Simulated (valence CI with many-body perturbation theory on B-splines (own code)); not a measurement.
Results of a calculation; reference values are marked as such.
**From CI to CI+MBPT in Hs V**

Level of theory: relativistic CI+MBPT: four valence electrons over a frozen Dirac-Fock core [Rn] 5f14, a basis of 9 s, 9 p, 10 d, 8 f, 5 g, 3 h, 1 i functions for each j, with the one-electron correlation potential Σ1, the two-electron term Σ2, the three-electron term Σ3, Breit, model QED; selected CI, second order for the rest, scaled by the run's own slope (own B-spline code, finite nucleus).

No measured spectrum was set against this ion. As an estimate, terms of the open shell hold to 2 to 4 % of their energy, and close levels can change places; different configurations can be misplaced against each other by 1,000 to 8,000 cm⁻¹. Core correlation moves these levels by up to 15000 cm⁻¹, and in measured spectra 5 to 20 % of such shifts remained as error; rates that hang on mixing are uncertain with them.

Each rung adds one term. CI alone is the Dirac-Coulomb CI over the frozen core; QED comes last and gives the full result, which names the levels. Energies are above (6d3/2^4) J=0 on the same rung, in cm⁻¹. A blank means that the level has no clear partner on that rung.

Levels are named by their leading jj configuration (3d3/2^4 stands for four electrons in 3d with j = 3/2), which in mixed levels can hold well under half, so a name can repeat and another be missing. Letters in brackets count levels of one name in rising energy.

```
                     Level  CI alone
       (6d3/2^3 6d5/2) J=1     10983
       (6d3/2^3 6d5/2) J=2     17473
       (6d3/2^3 6d5/2) J=4     20421
       (6d3/2^3 6d5/2) J=3     21044
          (6d3/2^3 7s) J=1     19323
          (6d3/2^3 7s) J=2     22285
     (6d3/2^2 6d5/2^2) J=0     26899
 (6d3/2^2 6d5/2^2) J=2 [a]     28540
 (6d3/2^2 6d5/2^2) J=4 [a]     31181
     (6d3/2^2 6d5/2^2) J=1     30603
     (6d3/2^2 6d5/2^2) J=5     35967
(6d3/2^2 6d5/2 7s) J=2 [a]     33333
     (6d3/2^2 6d5/2^2) J=6     38685
 (6d3/2^2 6d5/2^2) J=2 [b]     38369
 (6d3/2^2 6d5/2^2) J=3 [b]     39411
```

Problem. What do these energies become with core correlation, Breit and QED?

Solution. (6d3/2^3 6d5/2) J=1 12844 (+1861); (6d3/2^3 6d5/2) J=2 20120 (+2647); (6d3/2^3 6d5/2) J=4 22857 (+2435); (6d3/2^3 6d5/2) J=3 23760 (+2716); (6d3/2^3 7s) J=1 26979 (+7656); (6d3/2^3 7s) J=2 29919 (+7634); (6d3/2^2 6d5/2^2) J=0 31841 (+4942); (6d3/2^2 6d5/2^2) J=2 [a] 33990 (+5450); (6d3/2^2 6d5/2^2) J=4 [a] 35399 (+4219); (6d3/2^2 6d5/2^2) J=1 37328 (+6725); (6d3/2^2 6d5/2^2) J=5 40488 (+4522); (6d3/2^2 6d5/2 7s) J=2 [a] 42259 (+8926); (6d3/2^2 6d5/2^2) J=6 43315 (+4630); (6d3/2^2 6d5/2^2) J=2 [b] 44801 (+6432); (6d3/2^2 6d5/2^2) J=3 [b] 45249 (+5837).

Problem. How does the ionisation energy move along the ladder, and which term matters most?

Solution. CI alone 49.492, + Σ1 50.995, + Σ2 51.704, + Σ3 51.682, + Breit 51.664, + QED 51.677 eV. The largest step is Σ1, 1.503 eV. NIST lists 51.2 ± 0.5 eV (semi-empirical).

Timing: the run behind this took 7.2 min on one thread of Intel Xeon at 2.3 GHz. The host was shared, so the time is rough.
